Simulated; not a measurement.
cis-PdMe2(SMe2)2 (C6H18PdS2). The state is a triplet with charge 0. Geometry PBE-D4/def2-SVP.

```
atom   x (Å)   y (Å)   z (Å)
 Pd1  -0.066   0.996  -0.078
  C2  -0.876   2.157   1.469
  H3  -1.384   1.526   2.231
  H4  -1.637   2.813   0.991
  H5  -0.115   2.795   1.970
  C6  -1.800  -0.149  -0.767
  H7  -2.289   0.518  -1.508
  H8  -2.481  -0.311   0.092
  H9  -1.554  -1.121  -1.245
 S10   1.367   0.443  -2.075
 C11   0.319   0.789  -3.524
 C12   1.419  -1.375  -2.171
 H13  -0.672   0.309  -3.407
 H14   0.815   0.443  -4.453
 H15   0.187   1.886  -3.566
 H16   0.395  -1.794  -2.122
 H17   1.931  -1.702  -3.098
 H18   1.991  -1.723  -1.290
 S19   0.848  -0.751   1.365
 C20  -0.582  -1.533   2.176
 C21   1.581   0.084   2.809
 H22  -1.242  -0.756   2.608
 H23  -0.239  -2.239   2.959
 H24  -1.134  -2.080   1.390
 H25   0.859   0.805   3.237
 H26   1.894  -0.663   3.568
 H27   2.467   0.634   2.439
```

In the def2 sets Pd takes a core potential, while STO-3G treats all electrons; there is no spin–orbit coupling. The name describes the singlet; other states may take another shape. The order of the spin states hangs on the level: the singlet lies 1.97 eV below the triplet at PBE0-D4/def2-TZVP, but 1.16 eV above it at HF/STO-3G.

Estimate the α-spin orbital energies around the gap (eV) with HF/STO-3G, LDA (SPW92)/def2-TZVP, PBE-D4/def2-TZVP, r2SCAN-D4/def2-TZVP, PBE0-D4/def2-TZVP.


```json
{"orbital": "HOMO−9", "HF/STO-3G": "-10.98", "LDA (SPW92)/def2-TZVP": "-8.45", "PBE-D4/def2-TZVP": "-8.36", "r2SCAN-D4/def2-TZVP": "-8.68", "PBE0-D4/def2-TZVP": "-9.75"}
{"orbital": "HOMO−8", "HF/STO-3G": "-9.80", "LDA (SPW92)/def2-TZVP": "-7.50", "PBE-D4/def2-TZVP": "-7.34", "r2SCAN-D4/def2-TZVP": "-7.65", "PBE0-D4/def2-TZVP": "-8.87"}
{"orbital": "HOMO−7", "HF/STO-3G": "-9.52", "LDA (SPW92)/def2-TZVP": "-7.29", "PBE-D4/def2-TZVP": "-7.14", "r2SCAN-D4/def2-TZVP": "-7.49", "PBE0-D4/def2-TZVP": "-8.76"}
{"orbital": "HOMO−6", "HF/STO-3G": "-9.02", "LDA (SPW92)/def2-TZVP": "-7.02", "PBE-D4/def2-TZVP": "-6.85", "r2SCAN-D4/def2-TZVP": "-7.13", "PBE0-D4/def2-TZVP": "-8.20"}
{"orbital": "HOMO−5", "HF/STO-3G": "-8.04", "LDA (SPW92)/def2-TZVP": "-6.08", "PBE-D4/def2-TZVP": "-5.93", "r2SCAN-D4/def2-TZVP": "-6.19", "PBE0-D4/def2-TZVP": "-7.39"}
{"orbital": "HOMO−4", "HF/STO-3G": "-7.79", "LDA (SPW92)/def2-TZVP": "-5.86", "PBE-D4/def2-TZVP": "-5.66", "r2SCAN-D4/def2-TZVP": "-5.94", "PBE0-D4/def2-TZVP": "-7.34"}
{"orbital": "HOMO−3", "HF/STO-3G": "-7.64", "LDA (SPW92)/def2-TZVP": "-5.67", "PBE-D4/def2-TZVP": "-5.48", "r2SCAN-D4/def2-TZVP": "-5.72", "PBE0-D4/def2-TZVP": "-7.04"}
{"orbital": "HOMO−2", "HF/STO-3G": "-7.29", "LDA (SPW92)/def2-TZVP": "-5.08", "PBE-D4/def2-TZVP": "-4.91", "r2SCAN-D4/def2-TZVP": "-5.13", "PBE0-D4/def2-TZVP": "-6.31"}
{"orbital": "HOMO−1", "HF/STO-3G": "-5.01", "LDA (SPW92)/def2-TZVP": "-4.06", "PBE-D4/def2-TZVP": "-3.93", "r2SCAN-D4/def2-TZVP": "-4.19", "PBE0-D4/def2-TZVP": "-5.16"}
{"orbital": "HOMO", "HF/STO-3G": "-3.49", "LDA (SPW92)/def2-TZVP": "-2.94", "PBE-D4/def2-TZVP": "-2.79", "r2SCAN-D4/def2-TZVP": "-3.01", "PBE0-D4/def2-TZVP": "-3.88"}
{"orbital": "LUMO", "HF/STO-3G": "8.55", "LDA (SPW92)/def2-TZVP": "-0.86", "PBE-D4/def2-TZVP": "-0.66", "r2SCAN-D4/def2-TZVP": "-0.41", "PBE0-D4/def2-TZVP": "0.23"}
{"orbital": "LUMO+1", "HF/STO-3G": "9.94", "LDA (SPW92)/def2-TZVP": "-0.64", "PBE-D4/def2-TZVP": "-0.46", "r2SCAN-D4/def2-TZVP": "-0.19", "PBE0-D4/def2-TZVP": "0.35"}
{"orbital": "LUMO+2", "HF/STO-3G": "10.91", "LDA (SPW92)/def2-TZVP": "-0.44", "PBE-D4/def2-TZVP": "-0.20", "r2SCAN-D4/def2-TZVP": "0.20", "PBE0-D4/def2-TZVP": "0.59"}
{"orbital": "LUMO+3", "HF/STO-3G": "11.57", "LDA (SPW92)/def2-TZVP": "-0.05", "PBE-D4/def2-TZVP": "0.13", "r2SCAN-D4/def2-TZVP": "0.64", "PBE0-D4/def2-TZVP": "0.96"}
{"orbital": "LUMO+4", "HF/STO-3G": "11.65", "LDA (SPW92)/def2-TZVP": "0.19", "PBE-D4/def2-TZVP": "0.34", "r2SCAN-D4/def2-TZVP": "0.82", "PBE0-D4/def2-TZVP": "1.20"}
{"orbital": "LUMO+5", "HF/STO-3G": "12.91", "LDA (SPW92)/def2-TZVP": "0.49", "PBE-D4/def2-TZVP": "0.73", "r2SCAN-D4/def2-TZVP": "1.22", "PBE0-D4/def2-TZVP": "1.56"}
{"orbital": "β HOMO", "HF/STO-3G": "-4.86", "LDA (SPW92)/def2-TZVP": "-4.79", "PBE-D4/def2-TZVP": "-4.61", "r2SCAN-D4/def2-TZVP": "-4.75", "PBE0-D4/def2-TZVP": "-5.85"}
{"orbital": "β LUMO", "HF/STO-3G": "8.06", "LDA (SPW92)/def2-TZVP": "-3.39", "PBE-D4/def2-TZVP": "-3.05", "r2SCAN-D4/def2-TZVP": "-2.77", "PBE0-D4/def2-TZVP": "-1.92"}
```

Run times: 5 timed runs behind this (inputs of 27 atoms) took 8.5 to 73 s of wall time each (median 20 s), on 4 threads of Arm Neoverse V1. Among them: PBE-D4/def2-TZVP single point, 20 s; r2SCAN-D4/def2-TZVP single point, 44 s; PBE0-D4/def2-TZVP single point, 73 s. Launch command: `dft run in.yaml --threads 4 --pin off --events-out ev --progress --plain --max-ram 9574MiB`. The times give a sense of scale, and aren't a controlled comparison. The hosts were shared, so the times are rough. The program was a development build.
